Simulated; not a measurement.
The numbers below are computed, except where a source is named.
All-electron atom: Cr3+ in [Ar] 3d3 (the NIST ground configuration).

Code: a radial shooting solver on a logarithmic mesh with Libxc functionals. Model: scalar-relativistic Kohn-Sham, BLYP, spin-polarised, spherical densities, finite nucleus; open shells are filled with parallel spins first; Fermi nuclear charge, rms radius 3.6452 fm.

Energy parts (hartree):
part                       energy
total                 -1048.93001
kinetic                1059.68610
electron-nucleus      -2472.81484
Hartree                 412.13291
exchange-correlation    -47.93418

Orbitals (lengths in bohr, moments of r in powers of bohr; <r^-3> diverges for s and p1/2; r(max) is where P^2 peaks):
| orbital | occ. | eigenvalue (hartree) | <r^-3> | <r> | r(max) | <1/r> |
|---|---|---|---|---|---|---|
| 1s up | 1 | -217.6424 | - | 0.06355 | 0.04160 | 23.88 |
| 1s down | 1 | -217.6428 | - | 0.06355 | 0.04160 | 23.88 |
| 2s up | 1 | -26.01611 | - | 0.2934 | 0.2436 | 5.046 |
| 2s down | 1 | -25.96749 | - | 0.2930 | 0.2434 | 5.053 |
| 2p up | 3 | -22.10377 | 361.6 | 0.2601 | 0.1977 | 4.949 |
| 2p down | 3 | -22.06641 | 362.6 | 0.2597 | 0.1975 | 4.955 |
| 3s up | 1 | -4.18248 | - | 0.8870 | 0.7718 | 1.593 |
| 3s down | 1 | -4.05549 | - | 0.8899 | 0.7726 | 1.586 |
| 3p up | 3 | -3.11964 | 45.52 | 0.9365 | 0.7893 | 1.465 |
| 3p down | 3 | -2.99605 | 44.93 | 0.9420 | 0.7906 | 1.457 |
| 3d up | 3 | -1.48089 | 4.002 | 1.099 | 0.7876 | 1.171 |
| 3d down | 0 | -1.36763 | 3.859 | 1.133 | 0.7951 | 1.147 |

The highest occupied level is 3d up at -40.297 eV. Summed over all electrons, <r^2> = 13.26 bohr^2, which gives a Langevin (diamagnetic) susceptibility term of -10.5 x 10^-6 cm^3/mol. The spin density at the nucleus is -0.703 e/bohr^3 (1s -0.015, 2s -1.303, 3s 0.615). Spin moment in Bohr magnetons: 3. The electron density at the nucleus is 1.152e+04 e/bohr^3 (large components only). For comparison, the ionisation energy in NIST's Atomic Spectra Database is 49.16 eV (semi-empirical). In exact Kohn-Sham theory the highest level is minus the ionisation energy, but local and semilocal functionals leave it too shallow, through self-interaction and a potential that decays too fast; potentials with the right tail come closer.

Timing: the run behind this needed 0.19 s (wall time) on one thread (processor not recorded).
